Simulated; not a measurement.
Program: an electronic-structure code.

input.yaml

```yaml
crystal:
  periodic: [false, false, false]
  atoms:
    - { symbol: B, position_ang: [-0.399665, 1.913979, 0.314724] }
    - { symbol: S, position_ang: [0.930603, 0.751122, 0.05936] }
    - { symbol: Si, position_ang: [-0.119944, -1.105785, -0.152024] }
    - { symbol: C, position_ang: [0.62549, -2.557103, -0.429344] }
    - { symbol: H, position_ang: [-0.048369, 3.055809, 0.461529] }
    - { symbol: H, position_ang: [-1.554307, 1.575291, 0.336802] }
    - { symbol: H, position_ang: [0.566193, -3.633303, -0.591048] }
basis:
  gaussian: { orbitals: def2-SVP }
hamiltonian:
  xc: pbe0
  dispersion: d4
neb:
  order_check: false
  images: 7
  f_tol: 0.03
  max_iterations: 8
  optimiser: lbfgs
  climbing: true
  final_atoms:
    - { symbol: H, position_ang: [0.19832151, -3.56877093, -0.69473605] }
    - { symbol: H, position_ang: [-1.42183075, 0.97537839, 0.16280993] }
    - { symbol: H, position_ang: [-0.00023093, 3.16938273, 0.36260775] }
    - { symbol: C, position_ang: [0.08226259, -2.51803408, -0.44497954] }
    - { symbol: Si, position_ang: [0.46897041, -1.03337925, 0.09802672] }
    - { symbol: S, position_ang: [0.90314608, 2.16281369, 0.32969565] }
    - { symbol: B, position_ang: [-0.23063791, 0.81261945, 0.18657455] }
  initial_path: idpp
```

Run as:

```bash
$ dft run input.yaml --threads 1 --pin off --max-ram 2048MiB --backend cpu --events-out ev --progress --plain --runs-dir out
```

Q: What happens when this is run?

A: The input was rejected before any iteration.

```
Error: 6 input errors — fix all and re-run
  1. invalid value for `neb.final_atoms`: atom 0 is H but atom 0 of crystal.atoms is B — the final endpoint must list the same atoms in the same order
  2. invalid value for `neb.final_atoms`: atom 1 is H but atom 1 of crystal.atoms is S — the final endpoint must list the same atoms in the same order
  3. invalid value for `neb.final_atoms`: atom 2 is H but atom 2 of crystal.atoms is Si — the final endpoint must list the same atoms in the same order
  4. invalid value for `neb.final_atoms`: atom 4 is Si but atom 4 of crystal.atoms is H — the final endpoint must list the same atoms in the same order
  5. invalid value for `neb.final_atoms`: atom 5 is S but atom 5 of crystal.atoms is H — the final endpoint must list the same atoms in the same order
  6. invalid value for `neb.final_atoms`: atom 6 is B but atom 6 of crystal.atoms is H — the final endpoint must list the same atoms in the same order
```

Timing: the PBE0-D4/def2-SVP path search behind this (7 atoms in its input) lasted 0.03 s of wall time on one thread of Arm Neoverse V1. The host was shared, and the program was a development build.
